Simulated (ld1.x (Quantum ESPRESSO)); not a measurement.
# Pseudopotential generation for praseodymium (Pr): PAW, LDA (PZ), scalar-relativistic.

```json
{
 "Element": "praseodymium (Pr)",
 "Generator": "ld1.x (Quantum ESPRESSO) 7.5",
 "Type": "PAW",
 "Functional": "LDA (PZ)",
 "Relativity": "scalar-relativistic",
 "Frozen core": "[Kr] 4d10",
 "Valence charge": "13",
 "Reference configuration": "4f3 5s2 5p6 5d0 6s0.5 6p0 (charge +1.5)",
 "Partial waves": "5s (bound): rcut 2.10, rcutus 2.65 bohr; 6s (bound): rcut 2.10, rcutus 2.65 bohr; 5p (bound): rcut 2.55, rcutus 3.35 bohr; 6p (bound, empty): rcut 2.55, rcutus 3.35 bohr; 5d (bound, empty): rcut 3.30, rcutus 4.40 bohr; 5d channel at -0.45 Ry: rcut 3.30, rcutus 4.40 bohr; 4f (bound): rcut 1.25, rcutus 1.65 bohr; 4f channel at 3 Ry: rcut 1.25, rcutus 1.65 bohr",
 "Local potential": "all-electron potential smoothed inside 2.55 bohr (lloc = -1)",
 "Core correction": "a·sin(br)/r model core, default radius (ld1.x builds one for every PAW set, though the input has nlcc=.false.)",
 "Augmentation charge": "GAUSS, radius 1.05 bohr"
}
```

All-electron outer shells of the reference configuration (LDA (PZ), scalar-relativistic, ld1.x):

```tsv
shell	level (eV)	outermost node (bohr)	outermost maximum (bohr)
4p	-223.91	0.32	0.60
4d	-119.58	0.30	0.64
5s	-48.42	0.74	1.35
5p	-30.78	0.79	1.53
6s	-10.85	1.79	3.48
4f	-10.61	–	0.69
5d	-10.55	0.90	2.19
6p	-7.51	2.12	4.31
```

(1) Is the overlap operator S = 1 + Σ q|β⟩⟨β| positive definite (Bessel basis up to 400 Ry)?

## Answers

(1) No: its lowest eigenvalue is -9.315, in the d channel, so the generalised eigenproblem breaks down once the basis is large enough.

Its largest configuration-test error is -3.6 meV (4f3 5s2 5p6 5d0 6s2 6p0). Test run stopped at test 4 of 9 (negative rho).

The ghost test of this file was not conclusive. Its overlap operator is not positive definite in a basis up to 400 Ry (lowest eigenvalue p -0.73, d -9.31), so the file is unfit for use: the generalised eigenproblem breaks down once the basis is large enough, and its test numbers describe a broken file.

Timing: the calculation behind this took 7.2 s (wall time) on one thread (processor not recorded).
